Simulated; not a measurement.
Trial structure: [H3O3Si]+, multiplicity 1.

```xyz
7

O     -1.1923    -0.9381    -0.6422
Si    -0.0396    -0.1056    -0.0417
O     -0.2526     1.4313     0.1149
O      1.1892    -0.9674     0.2929
H     -2.0221    -0.6902    -0.9698
H      0.2463     2.1905     0.5195
H      2.0711    -0.9206     0.7264
```
Charge +1, spin multiplicity 1.

Question: Does this structure survive relaxation with PBE0/def2-TZVP, unrestricted, and what comes out?

Answer: After 8 energy evaluations the energy has fallen by 12.65 kJ/mol and the intended bonds are there. The end point (Cs): minimum.

Final geometry:
```xyz
7

O     -1.2107    -0.9745    -0.6797
Si    -0.0541    -0.1396    -0.0473
O     -0.2507     1.4011     0.1458
O      1.1994    -0.9916     0.3251
H     -2.0630    -0.6353    -0.9768
H      0.3445     2.0643     0.5111
H      2.0345    -0.7245     0.7218
```

No other multiplicity that converged ends lower. At the end point <S²> = 0.00. Bonds are judged by distance (1.2 times the sum of covalent radii, 1.32 for bridging hydrogen, 1.5 where pieces are held stiffly; atoms across a flat four-ring of two O, N, S or halogen bridges, and doubly bridged s-block atoms, are not joined).
